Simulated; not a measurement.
All-electron atom: Cd in [Kr] 4d10 5s2. All-electron calculation, Dirac Kohn-Sham, PBEsol, spin-unpolarised, spherical densities, finite nucleus; Fermi nuclear charge, rms radius 4.6087 fm. Program: a radial shooting solver on a logarithmic mesh with Libxc functionals.

X-ray form factor f0, the Fourier transform of the density (f0(0) = 48):

| sin(theta)/lambda (1/angstrom) | f0 (electrons) |
|---|---|
| 0.05 | 47.112 |
| 0.1 | 44.843 |
| 0.15 | 41.926 |
| 0.2 | 38.878 |
| 0.25 | 35.935 |
| 0.3 | 33.192 |
| 0.4 | 28.472 |
| 0.5 | 24.822 |
| 0.6 | 22.098 |
| 0.8 | 18.398 |
| 1 | 15.671 |
| 1.25 | 12.658 |
| 1.5 | 10.101 |
| 2 | 6.883 |

Time and hardware: the calculation behind this took 0.15 s on one thread (processor not recorded).
